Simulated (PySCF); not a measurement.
At(2+): excitation energy

At(2+) [Xe] 4f14 5d10 6s2 6p3 (4S) → At(2+) [Xe] 4f14 5d10 6s1 6p4 (4P), as a difference of total energies. All numbers are calculated (PySCF 2.14, scalar relativity by spin-free X2C-1e, in x2c-QZVPPall). The calculations carry no spin-orbit coupling.

```tsv
method	excitation energy (eV)
UHF	13.638
r2SCAN0	13.947
BP86	14.041
```

Spin-orbit coupling is strong in these open shells (close to jj coupling). The scalar numbers leave it out and a first-order estimate fails, so it can dominate the gap to the real levels.
